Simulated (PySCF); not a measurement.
# Where the electron goes

Species: TiMe2(OMe)2, C4H12O2Ti (singlet state).
Structure used (PBE0-D3(BJ)/def2-SVP), in Å, numbered top down from 1:
```xyz
19
C4H12O2Ti angstrom
Ti     0.277    0.153    0.195
C      0.277    0.634    2.209
H     -0.709    0.444    2.666
H      0.524    1.703    2.328
H      1.034    0.023    2.729
C      2.173    0.600   -0.507
H      2.268    0.362   -1.580
H      2.914    0.007    0.055
H      2.378    1.674   -0.362
O     -0.879    1.199   -0.619
C     -1.927    1.733   -1.343
H     -1.880    1.421   -2.402
H     -1.897    2.836   -1.312
H     -2.901    1.408   -0.935
O      0.045   -1.583    0.056
C     -0.356   -2.877   -0.217
H      0.445   -3.433   -0.733
H     -1.253   -2.892   -0.861
H     -0.596   -3.416    0.717
```

Method used: PySCF, TDDFT PBE0/def2-SVPD, vertical, gas phase, core orbitals frozen in the response.

Frontier orbitals with the atoms that hold most of them (Löwdin shares over 4%, at most four atoms; ? is withheld):

| orbital | ε (eV) | atoms |
| --- | --- | --- |
| HOMO-3 | -8.50 | O10 27%, O15 26%, Ti1 11%, C11 8% |
| HOMO-2 | -8.35 | O10 30%, O15 30%, C11 8%, C16 8% |
| HOMO-1 | -7.44 | ? |
| HOMO | -7.22 | ? |
| LUMO | ? | Ti1 79%, C6 4%, C2 4% |
| LUMO+1 | -0.61 | Ti1 76%, O10 7%, O15 7% |
| LUMO+2 | -0.12 | Ti1 53%, C11 5%, C16 5%, O15 5% |

**Question.** Give the leading atoms of the HOMO-1.

**Answer.** C2 (bonded to Ti and 3 H) 27%; C6 (bonded to Ti and 3 H) 26%; Ti1 (bonded to 2 C and 2 O) 21%. By element: carbon 53% or more, titanium 21%.

**Question.** Give the leading atoms of the HOMO.

**Answer.** Ti1 (bonded to 2 C and 2 O) 31%; C6 (bonded to Ti and 3 H) 24%; C2 (bonded to Ti and 3 H) 23%. By element: carbon 46% or more, titanium 31%.

**Question.** What is the LUMO energy, and the HOMO–LUMO gap?

**Answer.** ε(LUMO) = -0.98 eV; the gap is 6.23 eV (0.2290 hartree).

**Question.** How does S1 compare with the orbital gap of 6.23 eV?

**Answer.** S1 is at 3.90 eV (f = 0.0006), 2.33 eV below the gap, made of HOMO→LUMO (97%). Without the coupling terms of the response equations the lowest excitation would equal the gap.

**Question.** One configuration dominates each of S1, S2, S3 and S4. Which, and how do the shares of the two leading atoms of either orbital change from the occupied to the empty one?

**Answer.** 
- S1 (3.90 eV, f 0.0006), HOMO→LUMO (97%): Ti1 31% → 79%, C6 24% → 4%; the Löwdin share of titanium is 31% in HOMO and 79% in LUMO
- S2 (4.49 eV, f 0.0002), HOMO→LUMO+1 (94%): Ti1 31% → 76%, C6 24% → at most 4%, O10 at most 4% → 7%; the Löwdin share of titanium is 31% in HOMO and 76% in LUMO+1
- S3 (4.50 eV, f 0.0038), HOMO-1→LUMO (95%): C2 27% → 4%, C6 26% → 4%, Ti1 21% → 79%; the Löwdin share of titanium is 21% in HOMO-1 and 79% in LUMO
- S4 (4.75 eV, f 0.0000), HOMO-1→LUMO+1 (98%): C2 27% → at most 4%, C6 26% → at most 4%, Ti1 21% → 76%, O10 at most 4% → 7%; the Löwdin share of titanium is 21% in HOMO-1 and 76% in LUMO+1

Hardware: Intel Xeon at 2.50 GHz, one thread, on a shared host. Cost: 3.5 min (with the writing of density and orbital grids), 1.2 GiB resident at most.
